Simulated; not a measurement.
Task: Successive ionisation energies (eV) of one element, from differences of total energies of ions in their ground configurations, starting at charge 66: 7640.1, 7806.6, 7973.8, 8141.5, 8309.5, 8766.6, 8908.6, 9048.2, 9233.0, 9377.5, 9519.5, 9813.5, 9962.7, 23095, 23473, 23844, 24347, 24733, 25112, 25636, 25993, 106246. All-electron calculation, non-relativistic Kohn-Sham, PBE, spin-polarised, spherical densities, point nucleus; open shells are filled with parallel spins first (spin-orbit coupling, left out, can overturn this in heavy ions); relativity is left out, which matters for an element this heavy. Program: a radial shooting solver on a logarithmic mesh with Libxc functionals. Which element is it?

Result: Actinium (Z = 89). The first species listed is Ac66+ in [Ar] 3d5, the last Ac87+ in [He].

Cost: 23 timed runs behind this took 0.02 to 0.09 s of wall time each (median 0.07 s), on one thread (processor not recorded).
